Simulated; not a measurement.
Reaction (formal exchange of groups at the Al–C bond): `OB[CH2][AlH2]` + `C=CCl` → `[AlH2]/[CH]=C/Cl` + `CBO`

Gas-phase electronic energies from the program, PBE0-D4/def2-TZVP geometries. CCSD(T)/CBS is the MP2 limit (def2-TZVPP, def2-QZVPP) plus CCSD(T) − MP2 in def2-TZVPP, frozen cores. This one scheme is used for every species. Functionals use def2-TZVPP. HSE06 is defined as in plane-wave codes. One conformer a species, not always the lowest.

`OB[CH2][AlH2]`:

Cartesian coordinates in Å:
```
O -0.152 -1.649 -1.197
B 0.338 -0.384 -1.032
C 0.768 0.077 0.371
Al -0.768 0.877 1.289
H -0.413 -1.832 -2.102
H 0.365 0.355 -1.985
H 1.513 0.879 0.315
H 1.121 -0.741 1.006
H -1.397 0.165 2.560
H -1.375 2.253 0.776
```

`C=CCl`:

Cartesian coordinates in Å:
```
C -0.165 0.678 -0.240
C 0.011 -0.521 0.282
Cl 1.279 -1.584 -0.191
H 0.487 1.074 -1.008
H -0.986 1.294 0.107
H -0.626 -0.940 1.050
```

`[AlH2]/[CH]=C/Cl`:

Cartesian coordinates in Å:
```
Al 0.512 -0.656 -1.315
C -0.568 -0.250 0.239
C -0.152 0.722 1.046
Cl -0.973 1.231 2.479
H 0.092 -1.798 -2.329
H 1.827 0.210 -1.512
H -1.493 -0.758 0.504
H 0.754 1.299 0.887
```

`CBO`:

Cartesian coordinates in Å:
```
C -0.962 0.289 0.055
B 0.575 0.057 -0.049
O 1.063 -1.208 0.002
H -1.534 -0.634 0.165
H -1.324 0.824 -0.830
H -1.188 0.946 0.902
H 1.350 0.973 -0.175
H 2.020 -1.246 -0.070
```

Task: Is it downhill or uphill in electronic energy at CCSD(T)/CBS, and by how much? (An estimate is asked.)

Result: Computed: Nearly level: ΔE = -1.6 kJ/mol.

Task: What do these levels give: LDA (SPW92), revPBE-D4, HSE06-D4, r2SCAN0, MP2/def2-SVP, MP2/def2-TZVPP? (An estimate is asked.)

Result: the program gave: LDA (SPW92) 0.1, revPBE-D4 -3.0, HSE06-D4 -1.5, r2SCAN0 -2.1, MP2/def2-SVP -5.2, MP2/def2-TZVPP -3.6 kJ/mol.

Largest T1 diagnostic among the species: 0.012.

Leaving LDA and LC-ωPBE aside and taking each functional with its dispersion term where it has one, the values, not all of them listed here, spread over 4.6 kJ/mol, from BLYP-D4 to ωB97M-V.

Wall-clock times of runs on species here (6 to 10 atoms): revPBE-D4/def2-TZVPP single point (4 runs), 0.45 to 2.9 s each; PBE-D4/def2-TZVPP single point (4 runs), 0.55 to 3.5 s each; CCSD(T)/def2-SVP single point (4 runs), 0.35 to 3.7 s each; wB97M-V/def2-TZVPP single point (4 runs), 1.7 to 15 s each; PBE0-D4/def2-TZVP relaxation (4 runs), 4.2 to 91 s each; PBE0-D4/def2-TZVP vibrational analysis (4 runs), 15 s to 2.6 min each. They ran on 2 to 4 threads of various Arm Neoverse and Intel Xeon processors (where recorded). Some hosts were shared, so the times are rough. The program was a development build.
